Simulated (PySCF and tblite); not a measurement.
The numbers below are computed, except where a source is named.
C6H6O2, numbered as in [CH3:1][C:2](=[O:3])[c:4]1[cH:5][cH:6][o:7][cH:8]1.

Free energies: CAM-B3LYP-D3(BJ)/pcSseg-1 (IEF-PCM, chloroform) on GFN2-xTB structures plus GFN2-xTB thermal terms, symmetry and mirror images included. Conformers within 3 kcal/mol (GFN2-xTB free energy) were kept, 10 at most. (PySCF 2.14, tblite 0.8.)

Rotational constants are equilibrium values for the commonest isotopes; dipoles come from the energy level named and are polarised by its solvent model.

Torsions listed: O3–C2–C4–C5.

```json
{"conformer": "1", "shape": "0°", "symmetry": "Cs"}
{"conformer": "2", "shape": "180°", "symmetry": "Cs"}
```

Question: Give the rotational constants and dipole components.

Answer: 
```
conformer  A (MHz)  B (MHz)  C (MHz)  abs μa (D)  abs μb (D)  abs μc (D)      κ  Ic−Ia−Ib (u Å²)
        1     4948     1562     1196        1.94        2.83        0.00  -0.80             -3.1
        2     4960     1562     1197        1.93        3.43        0.00  -0.81             -3.1
```

Question: Which type of transition is strongest for conformer 1?

Answer: b-type, since that component is clearly the largest; the top is near-prolate.


Conformer gaps in pcSseg-1 on xTB geometries can be 2 kcal/mol off for S=O, P=O and other polar bonds.

Run time: the calculation behind this (14 atoms in its input) needed 82 s of wall time on one thread of Arm Neoverse V1. The host was shared with other jobs.
